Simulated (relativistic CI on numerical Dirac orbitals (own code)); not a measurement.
## Energy levels of Md49+

Calculated at this level of theory: Dirac-Coulomb-Breit CI, KLI orbitals optimised for each configuration, model QED, unscaled Slater integrals (own radial code, finite nucleus).

Configurations in the expansion (outside the closed core [Ar] 3d10 4p6 4d10): 4s²4f⁶, 4s²4f⁵5s, 4s²4f⁵5p, 4s4f⁷, 4s²4f⁵6s. Levels of other configurations are missing.

The lowest level is 4s²4f⁶ ³P0, with 44 % of that term; Hund's rules for 4s²4f⁶ give ⁷F with J = 0, of which the calculation keeps J, while another term leads.

| No. | Configuration | Term | J | E (cm⁻¹) | % | Lifetime (s) | jj configuration (%) |
| --- | --- | --- | --- | --- | --- | --- | --- |
| 1 | 4s²4f⁶ | ³P | 0 | 0 | 44 |  | 4f5/2^6 (97) |
| 2 | 4s²4f⁶ | ⁵D | 1 | 150080 | 54 | 7.68e-06 | 4f5/2^5 4f7/2 (97) |
| 3 | 4s²4f⁶ | ⁷F | 2 | 217590 | 27 | 9.62e-05 | 4f5/2^5 4f7/2 (81) |
| 4 | 4s²4f⁶ | ³H | 6 | 221907 | 21 |  | 4f5/2^5 4f7/2 (97) |
| 5 | 4s²4f⁶ | ⁷F | 3 | 246305 | 18 | 1.42e-03 | 4f5/2^5 4f7/2 (84) |
| 6 | 4s²4f⁶ | ⁵G | 4 | 266375 | 16 | 4.81e-03 | 4f5/2^5 4f7/2 (82) |
| 7 | 4s²4f⁶ | ³H | 5 | 270650 | 16 | 8.62e-04 | 4f5/2^5 4f7/2 (84) |
| 8 | 4s²4f⁶ | ⁷F | 0 | 327131 | 57 | 2.72e-06 | 4f5/2^4 4f7/2^2 (93) |
| 9 | 4s²4f⁶ | ⁷F | 2 | 343451 | 25 | 4.09e-06 | 4f5/2^4 4f7/2^2 (83) |
| 10 | 4s²4f⁶ | ⁵G | 6 | 364519 | 27 | 8.32e-06 | 4f5/2^4 4f7/2^2 (94) |
| 11 | 4s²4f⁶ | ⁷F | 3 | 371586 | 37 | 7.97e-06 | 4f5/2^4 4f7/2^2 (74) |
| 12 | 4s²4f⁶ | ⁷F | 1 | 387772 | 31 | 5.81e-06 | 4f5/2^4 4f7/2^2 (85) |
| 13 | 4s²4f⁶ | ⁷F | 4 | 391942 | 34 | 1.04e-05 | 4f5/2^4 4f7/2^2 (73) |
| 14 | 4s²4f⁶ | ⁵L | 7 | 392558 | 29 | 1.08e-05 | 4f5/2^4 4f7/2^2 (98) |
| 15 | 4s²4f⁶ | ⁷F | 5 | 398778 | 27 | 1.04e-05 | 4f5/2^4 4f7/2^2 (76) |
| 16 | 4s²4f⁶ | ³M | 10 | 411418 | 33 |  | 4f5/2^4 4f7/2^2 (98) |
| 17 | 4s²4f⁶ | ³H | 5 | 414419 | 19 | 9.01e-06 | 4f5/2^4 4f7/2^2 (96) |
| 18 | 4s²4f⁶ | ⁵D | 2 | 417732 | 27 | 1.31e-05 | 4f5/2^4 4f7/2^2 (92) |
| 19 | 4s²4f⁶ | ³K | 8 | 421130 | 24 | 3.03e-03 | 4f5/2^4 4f7/2^2 (95) |
| 20 | 4s²4f⁶ | ³F | 3 | 430831 | 22 | 2.59e-05 | 4f5/2^4 4f7/2^2 (91) |
| 21 | 4s²4f⁶ | ⁵H | 4 | 432836 | 22 | 3.15e-05 | 4f5/2^4 4f7/2^2 (90) |
| 22 | 4s²4f⁶ | ⁵G | 2 | 438229 | 28 | 5.30e-06 | 4f5/2^4 4f7/2^2 (91) |
| 23 | 4s²4f⁶ | ³M | 9 | 441370 | 29 | 2.79e-03 | 4f5/2^4 4f7/2^2 (93) |
| 24 | 4s²4f⁶ | ³H | 6 | 444156 | 18 | 8.47e-05 | 4f5/2^4 4f7/2^2 (88) |
| 25 | 4s²4f⁶ | ³G | 4 | 449144 | 24 | 2.83e-05 | 4f5/2^4 4f7/2^2 (95) |
| 26 | 4s²4f⁶ | ³H | 5 | 454832 | 26 | 1.56e-05 | 4f5/2^4 4f7/2^2 (94) |
| 27 | 4s²4f⁶ | ⁵G | 3 | 455963 | 20 | 5.92e-06 | 4f5/2^4 4f7/2^2 (90) |
| 28 | 4s²4f⁶ | ³I | 6 | 459005 | 28 | 1.92e-05 | 4f5/2^4 4f7/2^2 (94) |
| 29 | 4s²4f⁶ | ³K | 7 | 463525 | 26 | 1.62e-04 | 4f5/2^4 4f7/2^2 (91) |
| 30 | 4s²4f⁶ | ⁵I | 6 | 467360 | 19 | 2.38e-05 | 4f5/2^4 4f7/2^2 (94) |
| 31 | 4s²4f⁶ | ³L | 8 | 467406 | 28 | 5.26e-04 | 4f5/2^4 4f7/2^2 (93) |
| 32 | 4s²4f⁶ | ³H | 4 | 479036 | 26 | 8.09e-06 | 4f5/2^4 4f7/2^2 (90) |
| 33 | 4s²4f⁶ | ³I | 7 | 494570 | 22 | 1.39e-04 | 4f5/2^4 4f7/2^2 (84) |
| 34 | 4s²4f⁶ | ⁵D | 0 | 497455 | 60 | 1.28e-05 | 4f5/2^4 4f7/2^2 (68) |
| 35 | 4s²4f⁶ | ³H | 5 | 498002 | 26 | 3.07e-05 | 4f5/2^4 4f7/2^2 (80) |
| 36 | 4s²4f⁶ | ⁵G | 2 | 501583 | 30 | 3.31e-05 | 4f5/2^4 4f7/2^2 (85) |
| 37 | 4s²4f⁶ | ³F | 3 | 505059 | 20 | 2.84e-05 | 4f5/2^4 4f7/2^2 (80) |
| 38 | 4s²4f⁶ | ³K | 8 | 517940 | 37 | 1.28e-04 | 4f5/2^4 4f7/2^2 (78) |
| 39 | 4s²4f⁶ | ³F | 4 | 521070 | 30 | 1.70e-05 | 4f5/2^4 4f7/2^2 (79) |
| 40 | 4s²4f⁶ | ³F | 4 | 531295 | 33 | 1.22e-05 | 4f5/2^4 4f7/2^2 (88) |
| 41 | 4s²4f⁶ | ³G | 5 | 535328 | 28 | 2.53e-05 | 4f5/2^4 4f7/2^2 (87) |
| 42 | 4s²4f⁶ | ³I | 6 | 535826 | 21 | 6.30e-06 | 4f5/2^3 4f7/2^3 (55) |
| 43 | 4s²4f⁶ | ³D | 1 | 540963 | 30 | 2.77e-06 | 4f5/2^3 4f7/2^3 (70) |
| 44 | 4s²4f⁶ | ³F | 3 | 545029 | 24 | 2.93e-06 | 4f5/2^3 4f7/2^3 (82) |
| 45 | 4s²4f⁶ | ¹I | 6 | 552155 | 19 | 7.36e-06 | 4f5/2^3 4f7/2^3 (50) |
| 46 | 4s²4f⁶ | ³P | 1 | 555189 | 38 | 5.70e-06 | 4f5/2^4 4f7/2^2 (58) |
| 47 | 4s²4f⁶ | ⁵G | 2 | 560507 | 23 | 7.86e-06 | 4f5/2^4 4f7/2^2 (52) |
| 48 | 4s²4f⁶ | ⁷F | 4 | 563592 | 22 | 4.44e-06 | 4f5/2^3 4f7/2^3 (64) |
| 49 | 4s²4f⁶ | ⁷F | 5 | 565054 | 30 | 4.40e-06 | 4f5/2^3 4f7/2^3 (72) |
| 50 | 4s²4f⁶ | ³O | 10 | 571712 | 40 | 9.23e-06 | 4f5/2^3 4f7/2^3 (97) |
| 51 | 4s²4f⁶ | ⁵L | 7 | 576228 | 30 | 5.73e-06 | 4f5/2^3 4f7/2^3 (88) |
| 52 | 4s²4f⁶ | ³F | 2 | 579532 | 27 | 4.97e-06 | 4f5/2^3 4f7/2^3 (53) |
| 53 | 4s²4f⁶ | ⁵L | 8 | 582817 | 39 | 6.31e-06 | 4f5/2^3 4f7/2^3 (89) |
| 54 | 4s²4f⁶ | ⁵L | 9 | 583802 | 46 | 1.20e-05 | 4f5/2^3 4f7/2^3 (91) |
| 55 | 4s²4f⁶ | ⁵D | 3 | 584254 | 25 | 6.28e-06 | 4f5/2^3 4f7/2^3 (70) |
| 56 | 4s²4f⁶ | ³H | 4 | 591451 | 19 | 8.78e-06 | 4f5/2^3 4f7/2^3 (65) |
| 57 | 4s²4f⁶ | ³O | 11 | 594636 | 63 | 2.04e-05 | 4f5/2^3 4f7/2^3 (100) |
| 58 | 4s²4f⁶ | ³D | 3 | 596312 | 24 | 1.20e-05 | 4f5/2^4 4f7/2^2 (57) |
| 59 | 4s²4f⁶ | ³O | 12 | 599869 | 51 | 5.81e-01 | 4f5/2^3 4f7/2^3 (99) |
| 60 | 4s²4f⁶ | ⁵H | 6 | 601605 | 26 | 6.22e-06 | 4f5/2^3 4f7/2^3 (89) |
| 61 | 4s²4f⁶ | ⁵G | 5 | 603094 | 24 | 5.49e-06 | 4f5/2^3 4f7/2^3 (95) |
| 62 | 4s²4f⁶ | ³I | 5 | 603396 | 24 | 4.61e-06 | 4f5/2^3 4f7/2^3 (89) |
| 63 | 4s²4f⁶ | ³H | 4 | 605236 | 26 | 9.49e-06 | 4f5/2^3 4f7/2^3 (64) |
| 64 | 4s²4f⁶ | ⁵G | 6 | 611412 | 34 | 6.16e-06 | 4f5/2^3 4f7/2^3 (85) |
| 65 | 4s²4f⁶ | ³K | 7 | 611914 | 39 | 1.00e-05 | 4f5/2^3 4f7/2^3 (97) |
| 66 | 4s²4f⁶ | ⁵K | 9 | 613773 | 33 | 7.12e-06 | 4f5/2^3 4f7/2^3 (98) |
| 67 | 4s²4f⁶ | ⁵P | 1 | 614339 | 36 | 3.81e-06 | 4f5/2^3 4f7/2^3 (98) |
| 68 | 4s²4f⁶ | ³K | 8 | 614632 | 34 | 1.08e-05 | 4f5/2^3 4f7/2^3 (85) |
| 69 | 4s²4f⁶ | ³P | 0 | 615910 | 44 | 4.06e-06 | 4f5/2^3 4f7/2^3 (57) |
| 70 | 4s²4f⁶ | ⁵G | 3 | 618947 | 26 | 5.04e-06 | 4f5/2^3 4f7/2^3 (87) |

Energies count from the lowest computed level; lifetimes are radiative, by E1, M1, E2, M2 decay to levels of this space only; some are left blank where a channel outside the calculation adds to the decay or the decay crosses a small, uncertain gap. Filled j subshells are mostly left out of the jj labels.

The mean weight of the leading LS term, summed over parents, in these 70 levels is 30 %, and that of the leading jj configuration (from the same eigenvectors) 84 %, so jj coupling describes them better and the LS labels are nominal.

At this charge energies of transitions that change n are usually good to better than 1 %, and those within a shell (Δn = 0) to a few per cent.

LS names give the leading component of a level, which can be under half, so a name can repeat, a term be missing and a line seem to break the LS rules.

Timing: the calculation behind this took 1.6 s (wall time) on one thread (processor not recorded).
